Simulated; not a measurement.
Species: Cn. Configuration: [Rn] 5f14 6d10 7s2 (a chosen configuration; the ground configuration is not known).

All-electron calculation, Dirac Kohn-Sham, PBE, spin-unpolarised, spherical densities, point nucleus. Program: a radial shooting solver on a logarithmic mesh with Libxc functionals.

Energy parts (eV):
part                       energy
total                 -1293205.92
kinetic                1894885.92
electron-nucleus      -3629276.64
Hartree                 460412.22
exchange-correlation    -19227.41

Orbitals (lengths in bohr, moments of r in powers of bohr; <r^-3> diverges for s and p1/2; r(90%) holds 90 % of the orbital's charge):
| orbital | occ. | eigenvalue (eV) | <r^-3> | r(90%) |
|---|---|---|---|---|
| 1s1/2 | 2 | -192962.9 | - | 0.0186 |
| 2s1/2 | 2 | -39213.51 | - | 0.0647 |
| 2p1/2 | 2 | -37959.70 | - | 0.0548 |
| 2p3/2 | 4 | -27051.47 | 74070 | 0.0728 |
| 3s1/2 | 2 | -10487.72 | - | 0.158 |
| 3p1/2 | 2 | -9937.115 | - | 0.151 |
| 3p3/2 | 4 | -7298.686 | 20130 | 0.184 |
| 3d3/2 | 4 | -6534.893 | 3648 | 0.163 |
| 3d5/2 | 6 | -6087.557 | 2427 | 0.171 |
| 4s1/2 | 2 | -2987.660 | - | 0.327 |
| 4p1/2 | 2 | -2730.185 | - | 0.326 |
| 4p3/2 | 4 | -1979.025 | 5903 | 0.387 |
| 4d3/2 | 4 | -1607.900 | 1046 | 0.383 |
| 4d5/2 | 6 | -1487.553 | 670.5 | 0.399 |
| 4f5/2 | 6 | -1000.508 | 182.4 | 0.381 |
| 4f7/2 | 8 | -965.1328 | 165.1 | 0.388 |
| 5s1/2 | 2 | -769.9178 | - | 0.636 |
| 5p1/2 | 2 | -657.5367 | - | 0.653 |
| 5p3/2 | 4 | -442.9682 | 1678 | 0.774 |
| 5d3/2 | 4 | -287.6859 | 268.5 | 0.833 |
| 5d5/2 | 6 | -257.5667 | 168.3 | 0.870 |
| 5f5/2 | 6 | -74.8844 | 33.68 | 1.06 |
| 5f7/2 | 8 | -68.5789 | 29.91 | 1.09 |
| 6s1/2 | 2 | -136.1568 | - | 1.30 |
| 6p1/2 | 2 | -96.4874 | - | 1.41 |
| 6p3/2 | 4 | -52.3486 | 318.9 | 1.76 |
| 6d3/2 | 4 | -10.0746 | 29.99 | 2.54 |
| 6d5/2 | 6 | -6.9110 | 16.79 | 2.82 |
| 7s1/2 | 2 | -9.5016 | - | 3.60 |

The highest occupied level is 6d5/2 at -6.911 eV. The density falls to 0.001 e/bohr^3 at r = 4.31 bohr. Summed over all electrons, <r^2> = 78.49 bohr^2, which gives a Langevin (diamagnetic) susceptibility term of -62.2 x 10^-6 cm^3/mol.

Time and hardware: the run behind this took 3 s of wall time on one thread (processor not recorded).
